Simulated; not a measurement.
Am, 95 electrons, occupied as [Rn] 5f5 7s2 7p2 (not the ground configuration).

Calculated with a radial shooting solver on a logarithmic mesh with Libxc functionals: scalar-relativistic Kohn-Sham, r2SCAN, spin-unpolarised, spherical densities, finite nucleus; meta-GGA in the generalised Kohn-Sham scheme; Fermi nuclear charge, rms radius 5.9048 fm.

Energy parts (hartree):
total: -30369.1452
kinetic: 36164.2809
electron-nucleus: -77238.4375
Hartree: 11204.6890
exchange-correlation: -499.6776

Orbitals (lengths in bohr, moments of r in powers of bohr; <r^-3> diverges for s and p1/2; r(max) is where P^2 peaks):
1s: occ. 2; eigenvalue (hartree) -4614.003; r(max) 0.007661; <1/r> 130.0
2s: occ. 2; eigenvalue (hartree) -875.3078; r(max) 0.04594; <1/r> 30.69
2p: occ. 6; eigenvalue (hartree) -719.2375; r(max) 0.03961; <r^-3> 54530; <1/r> 25.17
3s: occ. 2; eigenvalue (hartree) -224.2883; r(max) 0.1302; <1/r> 11.29
3p: occ. 6; eigenvalue (hartree) -181.1493; r(max) 0.1338; <r^-3> 13420; <1/r> 9.747
3d: occ. 10; eigenvalue (hartree) -145.3670; r(max) 0.1097; <r^-3> 1443; <1/r> 8.998
4s: occ. 2; eigenvalue (hartree) -58.95335; r(max) 0.2896; <1/r> 4.931
4p: occ. 6; eigenvalue (hartree) -44.83103; r(max) 0.3108; <r^-3> 3591; <1/r> 4.310
4d: occ. 10; eigenvalue (hartree) -31.15408; r(max) 0.3136; <r^-3> 354.7; <1/r> 3.890
4f: occ. 14; eigenvalue (hartree) -16.91878; r(max) 0.2714; <r^-3> 80.22; <1/r> 3.547
5s: occ. 2; eigenvalue (hartree) -13.71811; r(max) 0.5978; <1/r> 2.239
5p: occ. 6; eigenvalue (hartree) -9.28948; r(max) 0.6643; <r^-3> 873.9; <1/r> 1.929
5d: occ. 10; eigenvalue (hartree) -4.72405; r(max) 0.7448; <r^-3> 72.20; <1/r> 1.617
5f: occ. 5; eigenvalue (hartree) -0.55856; r(max) 0.9354; <r^-3> 8.440; <1/r> 1.096
6s: occ. 2; eigenvalue (hartree) -2.35640; r(max) 1.256; <1/r> 0.9737
6p: occ. 6; eigenvalue (hartree) -1.24579; r(max) 1.488; <r^-3> 151.8; <1/r> 0.7831
7s: occ. 2; eigenvalue (hartree) -0.27799; r(max) 3.082; <1/r> 0.3565
7p: occ. 2; eigenvalue (hartree) -0.10522; r(max) 4.066; <r^-3> 14.31; <1/r> 0.2619

The highest occupied level is 7p at -2.863 eV. The electron density at the nucleus is 8.749e+06 e/bohr^3 (large components only).

Timing: the run behind this took 0.17 s (wall time) on one thread (processor not recorded).
